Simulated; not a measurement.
`CO[SiH2]BO` + `CCO` → `CCOBO` + `CO[SiH3]`  (cleavage of the B–Si bond)

Isolated molecules relaxed with PBE0-D4/def2-TZVP; ΔE leaves out vibrations. CCSD(T)/CBS is the MP2 limit (def2-TZVPP, def2-QZVPP) plus CCSD(T) − MP2 in def2-TZVPP, frozen cores. DFT in def2-TZVPP. One conformer a species, not always the lowest.

`CO[SiH2]BO`:

```xyz
12

C     1.388    1.341   -0.584
O     0.330    0.418   -0.486
Si   -0.102   -0.349    0.925
B    -1.651   -1.468    0.250
O    -1.928   -1.330   -1.061
H     1.456    1.684   -1.618
H     2.344    0.882   -0.306
H     1.218    2.211    0.061
H     1.061   -1.121    1.462
H    -0.450    0.662    1.970
H    -2.338   -2.227    0.874
H    -1.329   -0.702   -1.488
```

`CCO`:

```xyz
9

C    -0.126    0.643   -0.636
C     0.453   -0.284    0.411
O    -0.533   -0.856    1.244
H     0.668    1.104   -1.229
H    -0.713    1.435   -0.166
H    -0.778    0.098   -1.326
H     1.116    0.270    1.080
H     1.060   -1.065   -0.069
H    -1.147   -1.345    0.691
```

`CCOBO`:

Cartesian coordinates in Å:
```
C -1.154 1.164 0.551
C -0.224 0.696 -0.542
O 0.025 -0.694 -0.423
B 1.245 -1.172 -0.075
O 1.431 -2.510 0.048
H -1.386 2.225 0.423
H -2.090 0.602 0.526
H -0.698 1.029 1.534
H 0.722 1.247 -0.508
H -0.673 0.863 -1.525
H 2.175 -0.444 0.127
H 0.626 -3.005 -0.135
```

`CO[SiH3]`:

Cartesian coordinates in Å:
```
C 0.120 -0.301 1.322
O 0.778 -0.155 0.086
Si -0.015 0.275 -1.287
H -0.354 0.635 1.640
H 0.860 -0.585 2.072
H -0.648 -1.083 1.279
H 1.003 0.331 -2.360
H -0.673 1.603 -1.126
H -1.071 -0.720 -1.625
```

| level | ΔE (kJ/mol) |
| --- | --- |
| B2PLYP | -166.0 |
| PBE0 | -152.9 |
| SCS-MP2/def2-TZVPP | -168.3 |
| HF/def2-QZVPP | -184.8 |

(1) What does CCSD(T)/CBS give? (Estimate.)

Largest T1 diagnostic among the species: 0.013.

Results:

(1) Computed: -159.3 kJ/mol. The listed levels differ from it by -6.7, 6.4, -9.0, -25.5 kJ/mol.

From PBE to PBE0 (25 % exact exchange), in def2-TZVPP and without D4, ΔE moves by −6.3 kJ/mol. In def2-TZVPP, CCSD(T) changes the Hartree–Fock value by +22.3 kJ/mol (the triples alone add +2.4 kJ/mol) and MP2 changes it by +16.4 kJ/mol.

CCSD(T)/CBS has its own doubt, a few kJ/mol and more with outer-core shells, so smaller differences from it don't rank the levels.

Wall-clock times of runs on species here (9 to 12 atoms): PBE0-D4/def2-TZVPP single point (4 runs), 2.2 to 3.1 s each on 2 to 4 threads; PBE0-D4/def2-TZVP relaxation (4 runs), 14 to 34 s each on 2 to 4 threads; MP2/def2-QZVPP single point (4 runs), 15 to 25 s each on 2 to 4 threads; PBE0-D4/def2-TZVP vibrational analysis (2 runs), 63 to 80 s each on 2 threads; CCSD(T)/def2-TZVPP single point (4 runs), 30 s to 3.2 min each on 2 to 4 threads. The processor was Arm Neoverse V1 (where recorded). Some hosts were shared, and the program was a development build.
